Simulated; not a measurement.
# A barrier at the coupled-cluster level

Start structure (C₃H₆OSi, singlet), relaxed at PBE0-D4/def2-TZVP:

```xyz
11
angstrom
H 2.0882 0.0231 2.0590
Si 1.4218 0.3248 0.7729
C -0.3043 -0.5581 0.8199
C -1.2442 -0.4643 -0.3134
C -0.9716 0.2205 -1.4196
O -0.5944 -1.1950 1.8119
H 1.2552 1.7940 0.6071
H 2.2371 -0.1796 -0.3648
H -2.1835 -0.9964 -0.1847
H -1.6724 0.2801 -2.2439
H -0.0320 0.7509 -1.5443
```

The step: C₃H₆OSi (C=CC(=O)[SiH3]) → C₃H₆OSi (C=CC(O)=[SiH2]); bonds formed: H1–O6; bonds broken: H1–Si2. Computed with an electronic-structure code (basis: def2-TZVPP and def2-QZVPP); correlated methods freeze the cores. Extrapolation: Hartree–Fock as exp(−7.88 √X), correlation as X^−2.97. Energies below are by CCSD(T) at an estimated basis limit (MP2 extrapolated from triple and quadruple zeta, plus CCSD(T) − MP2 in triple zeta).

What are the electronic barrier and the energy of the step, from the start structure to the end structure? (To be estimated.)

Computed: Barrier 55.93 kcal/mol; step energy 26.57 kcal/mol (uphill); reverse barrier, their difference, 29.35 kcal/mol. Barrier and step energy count from the start structure, the reverse barrier from the end structure.

The saddle point: One imaginary mode of 1330i cm⁻¹.
```csv
pair,start (Å),saddle (Å),end (Å)
H1–O6,2.96,1.22,0.96
H1–Si2,1.48,1.88,2.76
```

Zero-point energy (harmonic, PBE0-D4): ZPE is 47.87 kcal/mol at the start and 46.27 kcal/mol at the saddle, so the barrier goes from 55.93 to 54.33 kcal/mol.

No T1 diagnostic of these runs exceeds 0.020. The restricted Hartree–Fock reference is unstable towards an unrestricted one at one or more of these structures. A large double-excitation amplitude points to some diradical character; no triplet was computed.

For scale, one of the runs: CCSD(T)/def2-TZVPP, 250 basis functions, launched by `dft run in.yaml --threads 4 --pin off --events-out ev --progress --plain --max-ram 9574MiB`. The run took 110 s on 4 CPU threads of an Intel Xeon Platinum 8488C (shared host), with 5.4 GiB of host memory at its peak.
